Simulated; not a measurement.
Reactions of C2H7GaO (`[CH3][Ga]([CH3])[OH]`).

Program: an electronic-structure code. Geometries: PBE0-D4/def2-TZVP. ΔE: electronic, gas phase. CBS: MP2 limit from def2 TZ/QZ plus the TZ coupled-cluster correction, frozen cores. This one scheme is used for every species, atoms too. DFT in def2-TZVPP. Open shells (•) are unrestricted, without spin–orbit coupling. Spin–orbit coupling would lower the free atoms: a little for C, O; clearly for Ga. For Ga, Ge, Se outer-core shells are correlated without core-valence functions, so the limit isn't a true one: a few kJ/mol of doubt a bond, and 10 to 20 or more in all where bonds break to atoms. Scalar relativity is left out up to krypton. One conformer a species, not always the lowest. Close contacts that the SMILES don't draw, and that count in the energies: Ga···O 2.32 Å in `C[CH](O)[GaH2]`.

```tsv
reaction	CCSD(T)/CBS(def2) (eV)
`[CH3][Ga]([CH3])[OH]` + `O[SiH](F)F` → `[CH3][Ga]([OH])[OH]` + `C[SiH](F)F`	?
`[CH3][Ga]([CH3])[OH]` → `CO[CH2][GaH2]`	2.87
`[CH3][Ga]([CH3])[OH]` + `CN(C)N` → `CN(C)[NH][Ga]([CH3])[CH3]` + H₂O	0.15
`[CH3][Ga]([CH3])[OH]` → 2 C• + Ga• + 7 H• + O•	40.96
`[CH3][Ga]([CH3])[OH]` + `CCl` → `[CH3][Ga]([OH])[CH2]Cl` + CH₄	0.01
`[CH3][Ga]([CH3])[OH]` + H₂Se → `[CH3][Ga]([CH3])[SeH]` + H₂O	-0.52
`[CH3][Ga]([CH3])[OH]` → `C[CH](O)[GaH2]`	2.33
`[CH3][Ga]([CH3])[OH]` + `C[C](=N)[GeH3]` → `C/[C]([GeH3])=[N]\[Ga]([CH3])[CH3]` + H₂O	0.39
`[CH3][Ga]([CH3])[OH]` → H• + `[CH3][Ga]([CH3])[O]`•	?
`[CH3][Ga]([CH3])[OH]` + NH₃ → `[CH3][Ga]([NH2])[OH]` + CH₄	?
```

(1) Fill in the missing values. (Estimate.)

Largest T1 diagnostic: 0.016, for `[CH3][Ga]([CH3])[O]`•.

Results:

(1) Computed: `[CH3][Ga]([CH3])[OH]` + `O[SiH](F)F` → `[CH3][Ga]([OH])[OH]` + `C[SiH](F)F`: +0.40 eV; `[CH3][Ga]([CH3])[OH]` → H• + `[CH3][Ga]([CH3])[O]`•: +5.36 eV; `[CH3][Ga]([CH3])[OH]` + NH₃ → `[CH3][Ga]([NH2])[OH]` + CH₄: -0.57 eV.

Wall-clock times of runs on species here (3 to 20 atoms): PBE0-D4/def2-TZVPP single point (19 runs), 0.2 to 21 s each on 2 to 4 threads, plus one NVIDIA H100 GPU for 2 of the runs; PBE0-D4/def2-TZVP vibrational analysis (13 runs), 0.8 s to 3.7 min each on 2 to 4 threads, plus one NVIDIA H100 GPU for one of the runs. They ran on various AMD EPYC, Arm Neoverse and Intel Xeon processors (where recorded). Some hosts and some GPUs were shared, and the program was a development build.
